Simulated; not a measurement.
`BNC(=O)S` + `CC(N)F` → `BNC(C)F` + `NC(=O)S`  (ligand exchange at a B–N bond)

Calculated with an electronic-structure code (gas phase, PBE0-D4/def2-TZVP geometries, no zero-point term in ΔE). CBS: MP2 limit from def2 TZ/QZ plus the TZ coupled-cluster correction, frozen cores. DFT in def2-TZVPP. Each species was taken in one conformer, which may not be the lowest.

| level | ΔE (kJ/mol) | difference from CCSD(T)/CBS |
| --- | --- | --- |
| B97M-V | -12.7 | -0.3 |
| BHLYP-D4 | -13.8 | -1.4 |
| CAM-B3LYP-D4 | -15.2 | -2.8 |
| r2SCAN0 | -13.8 | -1.4 |
| RPA@PBE/def2-TZVPP | -10.8 | 1.6 |
| CCSD(T)/def2-SVP | -6.9 | 5.5 |
| HF/def2-TZVPP | -11.3 | 1.1 |
| HF/def2-QZVPP | -11.9 | 0.5 |
| MP2/def2-QZVPP | -12.5 | -0.1 |
| SCS-MP2/def2-QZVPP | -12.0 | 0.4 |
| CCSD(T)/CBS | -12.4 | 0 |

Largest T1 diagnostic among the species: 0.016.

At CCSD(T), def2-SVP lies +5.5 kJ/mol from the extrapolated value and def2-TZVPP +1.3 kJ/mol. Leaving LDA and LC-ωPBE aside and taking each functional with its dispersion term where it has one, the values spread over 2.5 kJ/mol, from CAM-B3LYP-D4 to B97M-V. LDA lies −3.9 kJ/mol from PBE without D4.

CCSD(T)/CBS has its own doubt, a few kJ/mol and more with outer-core shells, so smaller differences from it don't rank the levels.

Wall-clock times of runs on species here (7 to 12 atoms): LC-wPBE/def2-TZVPP single point (4 runs), 1.8 to 3.8 s each; PBE0-D4/def2-TZVP vibrational analysis (4 runs), 62 s to 2.6 min each. They ran on 2 to 4 threads of various Arm Neoverse and Intel Xeon processors. The hosts were shared with other jobs. The program was a development build.
